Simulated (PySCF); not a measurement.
**Structure and vertical S1–T1 gap**

Computed with PySCF 2.14.0, TDA CAM-B3LYP/def2-TZVPD excited states, vertical, gas phase. Geometry: PBE0-D3(BJ)/def2-TZVP.

Each molecule in one low-energy conformer.

Task: How does the vertical S1–T1 gap change along this series?
- CCCCl (H on C replaced by CH2Cl)
- CCCF (H on C replaced by CH2F)
- CCCC#N (H on C replaced by CH2CN)
- CCB(F)F (H on C replaced by BF2)
- CCB(Cl)Cl (H on C replaced by BCl2)
- CCCN (H on C replaced by CH2NH2)
- CCCO (H on C replaced by CH2OH)

Result: 
```tsv
molecule	S1 (eV)	S1 from	f(S1)	T1 (eV)	T1 from	S1 − T1 (eV)	S0–T1 spin-orbit coupling (cm⁻¹)	S1–T1 spin-orbit coupling (cm⁻¹)
CCCCl	7.31	HOMO−1→LUMO	0.001	6.58	HOMO−1→LUMO / HOMO−1→LUMO+4	0.73	208.29	1.73
CCCF	8.72	HOMO→LUMO	0.010	8.48	HOMO→LUMO	0.24	6.27	0.18
CCCC#N	7.73	HOMO→LUMO+5	0.000	6.42	HOMO−1→LUMO+5 / HOMO→LUMO+4	1.31	0.06	1.58
CCB(F)F	8.39	HOMO→LUMO+2	0.016	7.54	HOMO→LUMO+2	0.85	42.32	0.15
CCB(Cl)Cl	6.17	HOMO→LUMO	0.000	5.77	HOMO→LUMO / HOMO−1→LUMO	0.41	139.92	43.43
CCCN	5.98	HOMO→LUMO	0.015	5.71	HOMO→LUMO	0.27	8.98	0.04
CCCO	6.76	HOMO→LUMO	0.008	6.48	HOMO→LUMO	0.28	25.88	0.68
```
The vertical S1–T1 gap is lowest for CCCF and highest for CCCC#N.

Time and hardware: 7 timed runs behind this (inputs of 10 to 13 atoms) needed 23 to 54 s of wall time each (median 26 s), on one thread of various Arm Neoverse and Intel Xeon processors. The hosts were shared with other jobs.
